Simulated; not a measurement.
The lawrencium ion Lr5+, 98 electrons, occupied as [Rn] 5f12 (the NIST ground configuration).

Method: scalar-relativistic Kohn-Sham, BLYP, spin-polarised, spherical densities, finite nucleus; open shells are filled with parallel spins first (spin-orbit coupling, left out, can overturn this in heavy ions); Fermi nuclear charge, rms radius 5.95 fm (estimated from 0.836 A^(1/3) + 0.57 fm); computed with a radial shooting solver on a logarithmic mesh with Libxc functionals.

Energy parts (Ry):
part                        energy
total                  -74975.7831
kinetic                 93205.1423
electron-nucleus      -193978.1001
Hartree                 26959.2874
exchange-correlation    -1162.1128

Orbitals (lengths in bohr, moments of r in powers of bohr; r(90%) holds 90 % of the orbital's charge):
| orbital | occ. | eigenvalue (Ry) | r(90%) | <r^4> |
|---|---|---|---|---|
| 1s down | 1 | -11305.87 | 0.0215 | 1.044e-07 |
| 1s up | 1 | -11305.87 | 0.0215 | 1.044e-07 |
| 2s up | 1 | -2216.115 | 0.0753 | 0.00001344 |
| 2s down | 1 | -2216.114 | 0.0753 | 0.00001344 |
| 2p up | 3 | -1756.479 | 0.0761 | 0.00001403 |
| 2p down | 3 | -1756.478 | 0.0761 | 0.00001403 |
| 3s up | 1 | -582.5358 | 0.183 | 0.0004733 |
| 3s down | 1 | -582.5093 | 0.183 | 0.0004733 |
| 3p up | 3 | -458.0893 | 0.196 | 0.0006257 |
| 3p down | 3 | -458.0606 | 0.196 | 0.0006257 |
| 3d up | 5 | -368.5366 | 0.186 | 0.0004929 |
| 3d down | 5 | -368.5136 | 0.186 | 0.0004929 |
| 4s up | 1 | -161.2414 | 0.380 | 0.009060 |
| 4s down | 1 | -161.2244 | 0.380 | 0.009060 |
| 4p up | 3 | -120.7928 | 0.420 | 0.01350 |
| 4p down | 3 | -120.7789 | 0.420 | 0.01350 |
| 4d up | 5 | -86.66493 | 0.444 | 0.01650 |
| 4d down | 5 | -86.64918 | 0.444 | 0.01649 |
| 4f up | 7 | -52.83328 | 0.443 | 0.01619 |
| 4f down | 7 | -52.80804 | 0.443 | 0.01617 |
| 5s up | 1 | -41.41266 | 0.753 | 0.1424 |
| 5s down | 1 | -41.33672 | 0.752 | 0.1420 |
| 5p up | 3 | -28.29653 | 0.864 | 0.2456 |
| 5p down | 3 | -28.20183 | 0.864 | 0.2451 |
| 5d up | 5 | -16.39663 | 1.01 | 0.4543 |
| 5d down | 5 | -16.29197 | 1.01 | 0.4545 |
| 6s up | 1 | -9.64012 | 1.61 | 2.968 |
| 6s down | 1 | -9.56133 | 1.62 | 3.002 |
| 6p up | 3 | -6.37679 | 2.00 | 6.980 |
| 6p down | 3 | -6.32319 | 2.01 | 7.100 |
| 5f up | 7 | -5.46677 | 1.43 | 1.841 |
| 5f down | 5 | -5.36820 | 1.44 | 1.891 |

The highest occupied level is 5f down at -73.038 eV. Spin moment in Bohr magnetons: 2. The spin density at the nucleus is -10.06 e/bohr^3 (1s 0.02, 2s -2.35, 3s -15.95, 4s 14.85, 5s -46.55, 6s 39.91). The density falls to 0.001 e/bohr^3 at r = 2.97 bohr.

Timing: the run behind this needed 0.43 s on one thread (processor not recorded).
